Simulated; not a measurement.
# Ligand exchange: GaHBr2 + CHBrF2 → GaH2Br + CBr2F2

Species: GaHBr2 `[Br][GaH][Br]`, singlet; CHBrF2 `FC(F)Br`, singlet; GaH2Br `[GaH2][Br]`, singlet; CBr2F2 (dibromodifluoromethane) `FC(F)(Br)Br`, singlet. The partners trade Br for H: Ga–Br and C–H bonds give way to Ga–H and C–Br.

Shapes, held fixed at every level: PBE0-D4/def2-TZVP. Programs: an electronic-structure code. The zero-point and thermal change to 298 K, harmonic and unscaled (PBE0-D4/def2-TZVP), is -14.0 kJ/mol.

```tsv
level	kind	ΔH(298 K) (kJ/mol)	less CCSD(T)/def2-TZVPP	core time (sum over the molecules)
HF/def2-TZVPP	Hartree–Fock	+228.5	+30.4	–
r2SCAN-D4/def2-TZVPP	meta-GGA	+191.7	-6.4	45 s
B3LYP-D4/def2-TZVPP	global hybrid	+193.8	-4.3	40 s
PBE0-D4/def2-TZVPP	global hybrid	+195.1	-3.0	27 s
wB97M-V/def2-TZVPP	range-separated hybrid	+190.9	-7.2	1.8 min
wB97X-V/def2-TZVPP	range-separated hybrid	+192.1	-6.0	68 s
CCSD(T)/def2-TZVPP	coupled cluster or CI	+198.1	0.0	5 min
```

The highest level, CCSD(T)/def2-TZVPP, gives ΔH(298 K) = +198.1 kJ/mol; the levels span +190.9 to +228.5. The column of differences is taken from that level and isn't an error. No measured value is set beside it here. Relativity is left out for Br, Ga unless named. Correlated rows may include outer-core shells of Br, Ga, which these sets cover unevenly. Core time is wall time times threads, on shared x86 and Arm servers, and rough.

Run times: 28 timed runs behind this (inputs of 4 to 5 atoms) took 1.2 to 67 s of wall time each (median 5.1 s), on 2 to 4 threads of Arm Neoverse V1 or Intel Xeon at 2.6 GHz (where recorded). For example: PBE0-D4/def2-TZVPP single point (4 runs), 1.2 to 3.8 s each; PBE0-D4/def2-TZVP vibrational analysis (4 runs), 22 to 67 s each. This isn't a like-for-like benchmark. Some hosts were shared, so the times are rough. The program was a development build.
